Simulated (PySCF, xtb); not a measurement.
C4H3BrClF, SMILES C=C=C(Cl)[C@H](F)Br.

GFN2-xTB (xtb) at its own geometry gives an orbital gap of 4.00 eV and a dipole moment of 3.80 D.

The structure is a stationary point at B3LYP-D3(BJ)/def2-SVP. The structure was generated by enumeration; whether it is a known compound was not checked. The values are those of a single conformer.

Task: What does PBE/def2-TZVP run with PySCF give? (The exact figures need the calculation; the answer reports its results.)

Result: gap 4.16 eV (levels -6.53 and -2.36 eV), dipole 2.04 D.
